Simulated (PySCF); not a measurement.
Isomers of C3H11NSi2 and their computed core-level spectra.

Theory: PySCF 2.14.0, delta-SCF UKS SCAN, pcX-2 on the ionised atom, pcseg-1 elsewhere, spin-free X2C. Geometries: PBE0-D3(BJ)/def2-SVP; isolated species, one conformer each.

Line lists (1s up to Mg, 2p3/2 beyond; areas count atoms within a level, one atom standing for each set equivalent by bonding):
1. C 1s: 289.28 (area 2), 291.54 (area 1) eV; N 1s: 404.23 eV; Si 2p3/2: 106.27 (area 1), 106.32 (area 1) eV
2. C 1s: 289.95 (area 1), 290.01 (area 1), 290.01 (area 1) eV; N 1s: 403.72 eV; Si 2p3/2: 106.30 (area 1), 106.46 (area 1) eV
3. C 1s: 289.91 (area 1), 290.39 (area 1), 290.44 (area 1) eV; N 1s: 404.51 eV; Si 2p3/2: 106.17 (area 1), 106.25 (area 1) eV
4. C 1s: 289.57 (area 1), 290.12 (area 1), 291.24 (area 1) eV; N 1s: 404.66 eV; Si 2p3/2: 106.33 eV
5. C 1s: 289.72 (area 1), 289.83 (area 1), 290.37 (area 1) eV; N 1s: 404.39 eV; Si 2p3/2: 105.86 (area 1), 106.05 (area 1) eV
6. C 1s: 289.14 (area 2), 290.75 (area 1) eV; N 1s: 405.01 eV; Si 2p3/2: 106.02 (area 1), 106.16 (area 1) eV

Structures:
A. `CN[SiH]1C[SiH2]C1`
B. `N[Si@@H]([SiH3])C1CC1`
C. `CNC1[SiH2]C[SiH2]1`
D. `NC[SiH]1C[SiH2]C1`
E. `N[Si@H]1CCC[SiH2]1`
F. `C[Si@@H]1CC[SiH2]N1`

**Question.** Match each list to its structure.

**Answer.** 
- 1 = A: another candidate has the same counts of sites, so positions decide. C 1s: 289.28 sp3 carbon bound to silicon (×2), 291.54 N-methyl carbon; N 1s: 404.23 silicon-bound nitrogen; Si 2p3/2: 106.27 SiH2 silicon, 106.32 SiH silicon.
- 2 = F: another candidate has the same counts of sites, so positions decide. C 1s: 289.95 sp3 carbon bound to silicon, 290.01 Si-methyl carbon, 290.01 sp3 carbon bound to silicon; N 1s: 403.72 nitrogen bridging silicon atoms; Si 2p3/2: 106.30 SiH silicon, 106.46 SiH2 silicon.
- 3 = B: another candidate has the same counts of sites, so positions decide. C 1s: 289.91 sp3 carbon bound to silicon, 290.39 three-membered-ring carbon, 290.44 three-membered-ring carbon; N 1s: 404.51 silicon-bound nitrogen; Si 2p3/2: 106.17 SiH3 silicon, 106.25 SiH silicon.
- 4 = C: no other candidate has these counts of sites. C 1s: 289.57 sp3 carbon bound to silicon, 290.12 sp3 carbon bound to nitrogen, 291.24 N-methyl carbon; N 1s: 404.66 secondary amine nitrogen; Si 2p3/2: 106.33 SiH2 silicon (×2).
- 5 = E: another candidate has the same counts of sites, so positions decide. C 1s: 289.72 sp3 carbon bound to silicon, 289.83 sp3 carbon bound to silicon, 290.37 ring CH2 carbon; N 1s: 404.39 silicon-bound nitrogen; Si 2p3/2: 105.86 SiH2 silicon, 106.05 SiH silicon.
- 6 = D: another candidate has the same counts of sites, so positions decide. C 1s: 289.14 sp3 carbon bound to silicon (×2), 290.75 sp3 carbon bound to nitrogen; N 1s: 405.01 primary amine nitrogen; Si 2p3/2: 106.02 SiH silicon, 106.16 SiH2 silicon.

For 2p shells one spin-free hole was relaxed; a mean-field spin–orbit operator and the ground-state splitting of the three 2p orbitals were then diagonalised within the shell. The shell's mean is (2 × 2p3/2 + 2p1/2)/3, and the degeneracies 2j + 1 give areas of 2:1.

Cost: 6 timed runs behind this (inputs of 17 atoms) took 71 s to 3 min of wall time each (median 90 s), on one thread of Arm Neoverse N1 (where recorded). Some hosts were shared with other jobs.
